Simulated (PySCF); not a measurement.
CH₃, charge +1, singlet, at a GFN2-xTB geometry (a state made from the parent by changing its charge); PySCF with WB97X-V/def2-SVP.

Input for PySCF:
```python
from pyscf import gto, scf, dft

mol = gto.Mole()
mol.atom = '''
    C     0.000000    0.000000    0.000000
    H    -0.029199    1.102235   -0.007533
    H     0.969176   -0.525803    0.007720
    H    -0.939977   -0.576432   -0.000187
'''
mol.basis = 'def2-svp'
mol.charge = 1
mol.spin = 0
mol.verbose = 4
mol.build()

mf = dft.RKS(mol)
mf.xc = 'wb97x_v'
mf.kernel()
```

What the program printed (banner, timings and long lists left out):

```
PySCF version 2.14.0

[INPUT] verbose = 4
[INPUT] num. atoms = 4
[INPUT] num. electrons = 8
[INPUT] charge = 1
[INPUT] spin (= nelec alpha-beta = 2S) = 0
[INPUT] symmetry False subgroup None
[INPUT] Mole.unit = angstrom
[INPUT] Symbol           X                Y                Z      unit          X                Y                Z       unit  Magmom
[INPUT]  1 C      0.000000000000   0.000000000000   0.000000000000 AA    0.000000000000   0.000000000000   0.000000000000 Bohr   0.0
[INPUT]  2 H     -0.029199000000   1.102235000000  -0.007533000000 AA   -0.055178113111   2.082922274910  -0.014235306896 Bohr   0.0
[INPUT]  3 H      0.969176000000  -0.525803000000   0.007720000000 AA    1.831477206501  -0.993623665475   0.014588685682 Bohr   0.0
[INPUT]  4 H     -0.939977000000  -0.576432000000  -0.000187000000 AA   -1.776299093390  -1.089298609435  -0.000353378785 Bohr   0.0

nuclear repulsion = 9.46971225294272
number of shells = 15
number of NR pGTOs = 45
number of NR cGTOs = 29
basis = def2-svp
ecp = {}

******** <class 'pyscf.dft.rks.RKS'> ********
method = RKS
initial guess = minao
damping factor = 0
level_shift factor = 0
DIIS = <class 'pyscf.scf.diis.CDIIS'>
diis_start_cycle = 1
diis_space = 8
diis_damp = 0
SCF conv_tol = 1e-09
SCF conv_tol_grad = None
SCF max_cycles = 50
direct_scf = True
direct_scf_tol = 1e-13
XC library pyscf.dft.libxc version 7.1.2
    S. Lehtola, C. Steigemann, M. J. T. Oliveira, and M. A. L. Marques,  SoftwareX 7, 1–5 (2018)
XC functionals = wb97x_v
    N. Mardirossian and M. Head-Gordon,  Phys. Chem. Chem. Phys. 16, 9904–9924 (2014)
radial grids:
    Treutler-Ahlrichs [JCP 102, 346 (1995); DOI:10.1063/1.469408] (M4) radial grids

becke partition: Becke, JCP 88, 2547 (1988); DOI:10.1063/1.454033
pruning grids: <function nwchem_prune>
grids dens level: 3
symmetrized grids: False
atomic radii adjust function: <function treutler_atomic_radii_adjust>
** Following is NLC and NLC Grids **
NLC functional = wb97x_v
radial grids:
    Treutler-Ahlrichs [JCP 102, 346 (1995); DOI:10.1063/1.469408] (M4) radial grids

becke partition: Becke, JCP 88, 2547 (1988); DOI:10.1063/1.454033
pruning grids: <function nwchem_prune>
grids dens level: 3
symmetrized grids: False
atomic radii adjust function: <function treutler_atomic_radii_adjust>
small_rho_cutoff = 0
Set gradient conv threshold to 3.16228e-05
Initial guess from minao.
tot grids = 43544
tot grids = 43544
init E= -39.5365319323276
  HOMO = -0.470545568704733  LUMO = -0.163407265800888  gap/eV = 8.35766
cycle= 1 E= -39.3795066295395  delta_E= 0.157  |g|= 0.387  |ddm|= 1.56
  HOMO = -0.976391807949703  LUMO = -0.483950557175274  gap/eV = 13.40001
cycle= 2 E= -39.4255610306982  delta_E= -0.0461  |g|= 0.178  |ddm|= 0.53
  HOMO = -0.897299742626116  LUMO = -0.383085621017755  gap/eV = 13.99248
cycle= 3 E= -39.433342556588  delta_E= -0.00778  |g|= 0.0103  |ddm|= 0.192
  HOMO = -0.89018988325715  LUMO = -0.376252404107181  gap/eV = 13.98495
cycle= 4 E= -39.4333979084448  delta_E= -5.54e-05  |g|= 0.00131  |ddm|= 0.0353
  HOMO = -0.890089893838293  LUMO = -0.376198590015525  gap/eV = 13.98369
cycle= 5 E= -39.4333989810473  delta_E= -1.07e-06  |g|= 0.000153  |ddm|= 0.00547
  HOMO = -0.890090684039761  LUMO = -0.376164604545145  gap/eV = 13.98464
cycle= 6 E= -39.4333989927638  delta_E= -1.17e-08  |g|= 9.83e-06  |ddm|= 0.000409
  HOMO = -0.890090460069137  LUMO = -0.3761646069558  gap/eV = 13.98463
cycle= 7 E= -39.4333989928115  delta_E= -4.76e-11  |g|= 6.48e-07  |ddm|= 2.03e-05
  HOMO = -0.890090589461406  LUMO = -0.376164718953813  gap/eV = 13.98464
Extra cycle  E= -39.4333989928118  delta_E= -2.77e-13  |g|= 1.39e-07  |ddm|= 1.51e-06
converged SCF energy = -39.4333989928118
```
